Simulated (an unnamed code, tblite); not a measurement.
Spin states of Ru(C5H4Me)(CO)2(SH) (C8H8O2RuS), formally d⁶, each relaxed with PBE-D4/def2-SVP in the unnamed code. Electronic energies in the gas phase.

In the def2 sets Ru takes a core potential, while STO-3G treats all electrons; there is no spin–orbit coupling. The xTB rows come from tblite. LC-ωPBE has ω = 0.4 bohr⁻¹. Correlated methods freeze 15 core orbitals; core or outer-core shells of Ru are correlated, in sets that lack core-valence functions. The rows differ in basis, and correlated rows in double-zeta sets carry the largest basis error. In CCSD on the charge 0 triplet the largest single amplitude is 0.20, so its Hartree–Fock determinant may place the open shell otherwise than the density functionals do. Single mean-field runs in def2-TZVP are fitted with def2-universal-jkfit.

Singlet geometry:

```xyz
20

Ru   -0.929   -0.115   -0.250
C     1.312    0.121    0.370
C     2.218    1.247   -0.013
C     0.478    0.062    1.542
C    -0.191   -1.217    1.556
C     0.210   -1.939    0.385
C     1.137   -1.108   -0.350
H     2.409    1.258   -1.102
H     3.192    1.138    0.509
H     1.787    2.227    0.271
H     0.392    0.848    2.302
H    -0.871   -1.581    2.336
H    -0.101   -2.955    0.113
H     1.637   -1.370   -1.290
C    -2.567    0.416    0.437
O    -3.584    0.739    0.902
C    -1.732   -0.788   -1.782
O    -2.208   -1.238   -2.745
S    -0.677    2.040   -1.321
H    -1.911    2.217   -1.870
```

Triplet geometry:

```xyz
20

Ru    0.8605   -0.4989   -0.6266
C    -1.0979    0.6411    0.7603
C    -2.5060    0.8963    0.3297
C    -0.6216   -0.4184    1.5524
C     0.8181   -0.2855    1.6982
C     1.2231    0.9349    1.0602
C     0.0640    1.4453    0.3831
H    -2.5668    1.0847   -0.7614
H    -2.9186    1.7942    0.8387
H    -3.1630    0.0377    0.5646
H    -1.2228   -1.2513    1.9389
H     1.4562   -0.9270    2.3189
H     2.2122    1.4045    1.1107
H     0.0178    2.3843   -0.1841
C     2.3191   -1.6688   -0.7477
O     3.2402   -2.3816   -0.7866
C     1.4555    0.2515   -2.2296
O     1.8363    0.7598   -3.2078
S    -0.9751   -1.8359   -1.4391
H    -0.4314   -2.3668   -2.5727
```

Only these spin states were relaxed. A quintet, which d6 allows, wasn't run and may lie lower.

Second-order perturbation terms are unreliable where d shells bring near-degenerate states, and here MP2/def2-SVP, MP2/def2-TZVP lie more than 0.4 eV from the median of the functionals without such a term.

Problem. Estimate which spin state lies lowest at each of these levels, and by how much: GFN1-xTB; GFN2-xTB; HF/STO-3G; HF/def2-SVP; HF/def2-TZVP; PBE-D4/def2-TZVP; BLYP-D4/def2-TZVP; r2SCAN-D4/def2-TZVP; PBE0-D4/def2-TZVP; BHLYP-D4/def2-TZVP; LC-ωPBE/def2-TZVP; RPA@PBE/def2-TZVP; MP2/def2-SVP; MP2/def2-TZVP; CCSD/def2-SVP; CCSD(T)/def2-SVP.

Solution. 
```tsv
level	triplet − singlet (kJ/mol)	lowest of these	remarks
GFN1-xTB	172.8	singlet	–
GFN2-xTB	169.8	singlet	–
HF/STO-3G	116.1	singlet	spin-contaminated (⟨S²⟩ 2.14) (triplet)
HF/def2-SVP	188.7	singlet	test for broken spin undecided (singlet)
HF/def2-TZVP	190.2	singlet	test for broken spin undecided (singlet)
PBE-D4/def2-TZVP	185.9	singlet	–
BLYP-D4/def2-TZVP	168.7	singlet	–
r2SCAN-D4/def2-TZVP	190.7	singlet	–
PBE0-D4/def2-TZVP	203.4	singlet	–
BHLYP-D4/def2-TZVP	202.5	singlet	–
LC-ωPBE/def2-TZVP	227.4	singlet	–
RPA@PBE/def2-TZVP	204.5	singlet	–
MP2/def2-SVP	264.6	singlet	test for broken spin undecided (singlet)
MP2/def2-TZVP	282.2	singlet	test for broken spin undecided (singlet)
CCSD/def2-SVP	213.5	singlet	test for broken spin undecided (singlet)
CCSD(T)/def2-SVP	211.5	singlet	test for broken spin undecided (singlet)
```

Change of the triplet − singlet gap on mixing in exact exchange, in kJ/mol: PBE to PBE0 (25 % exact exchange) 17.5; BLYP to BHLYP (50 % exact exchange) 33.7. The xTB methods have no spin-polarisation term.

```tsv
state	donor atoms	mean metal–ligand distance (Å)	range (Å)	Mulliken spin on the metal (PBE0)
singlet	8	2.191	1.85–2.42	0
triplet	8	2.294	1.87–2.66	1.01
```

⟨S²⟩ at PBE0-D4/def2-TZVP: singlet 0.00 (pure 0.00), triplet 2.02 (pure 2.00).

Timing: 26 timed runs behind this (inputs of 20 atoms; wall time), on 1 to 2 threads of AMD EPYC 7R13, plus one NVIDIA H100 GPU for 22 of the runs. For example: r2SCAN-D4/def2-TZVP single point in the unnamed code (2 runs), 4.8 to 7.5 s each on one NVIDIA H100 GPU, with 2 threads; PBE0-D4/def2-TZVP single point in the unnamed code (2 runs), 4.5 to 9.5 s each on one NVIDIA H100 GPU, with 2 threads; BHLYP-D4/def2-TZVP single point in the unnamed code (2 runs), 6 to 9.5 s each on one NVIDIA H100 GPU, with 2 threads; LC-wPBE/def2-TZVP single point in the unnamed code (2 runs), 6 to 10 s each on one NVIDIA H100 GPU, with 2 threads; PBE-D4/def2-SVP relaxation in the unnamed code (2 runs), 15 to 54 s each on one NVIDIA H100 GPU, with 2 threads. The hosts and some GPUs were shared, so the times are rough. The unnamed code was a development build.
